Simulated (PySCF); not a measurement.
Rn⁺ (radon, charge +1) across methods

[Xe] 4f14 5d10 6s2 6p5, 2P determinant. Computed with PySCF 2.14 in aug-cc-pVQZ-PP with one added diffuse shell each of s, p, d, f, g type with ECP60MDF (8s8p6d4f3g, 117 functions), with a scalar-relativistic core potential.

```tsv
method	E (hartree)	mean ε 6s β (eV)	mean ε 6p α (eV)	mean ε 6p β (eV)	Σ⟨r²⟩ (bohr²)	⟨S²⟩
PBE	-288.2856	-30.256	-16.322	-15.600	58.52	0.752
M06	-288.2710	-31.685	-17.151	-16.381	58.87	0.752
wB97X-V	-288.2542	-34.934	-19.930	-19.245	58.40	0.752
revPBE	-288.3431	-30.173	-16.286	-15.550	58.46	0.753
UHF	-287.14852	-36.408	-20.661	-19.570	58.86	0.758
r2SCAN	-288.3912	-30.708	-16.758	-15.914	58.35	0.755
PBE0	-288.2793	-32.113	-17.646	-16.848	58.39	0.753
LDA	-287.9309	-30.652	-16.469	-15.799	58.52	0.751
```

Energies and moments cover only the electrons outside the core potential. Spin-orbit coupling, absent here, splits the open shell strongly.
